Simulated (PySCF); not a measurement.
Finite-field polarisability of N⁺ (nitrogen, charge +1)

[He] 2s2 2p2, high-spin 3P determinant. Calculation: PySCF 2.14, in aug-cc-pVQZ-DK (6s5p4d3f2g, 80 functions); scalar relativity by spin-free X2C-1e. Frozen: 1s2. Energy changes in a uniform field (μhartree):

```json
{"axis": "x", "F (au)": "0.0071", "HF": "-100.519", "MP2": "-90.488", "CCSD": "-92.023", "CCSD(T)": "-92.128"}
{"axis": "x", "F (au)": "0.0142", "HF": "-402.069", "MP2": "-362.065", "CCSD": "-368.149", "CCSD(T)": "-368.567"}
{"axis": "y", "F (au)": "0.0072", "HF": "-100.794", "MP2": "-96.461", "CCSD": "-95.435", "CCSD(T)": "-95.476"}
{"axis": "y", "F (au)": "0.0144", "HF": "-403.225", "MP2": "-385.924", "CCSD": "-381.820", "CCSD(T)": "-381.986"}
```

By symmetry the remaining axis equals y.

(1) Derive α along x at CCSD(T) from the two fields.

(2) And the mean polarisability at each level?

## Answers

(1) With ΔE = −αF²/2 − γF⁴/24, α = −(16 ΔE(F) − ΔE(2F))/(6F²) = 3.655 bohr³.

(2) The components xx, yy, zz at CCSD(T) are 3.655, 3.683, 3.683, the third axis being equal by symmetry to one of the two computed. Means: HF 3.922, MP2 3.677, CCSD 3.671, CCSD(T) 3.674 bohr³.
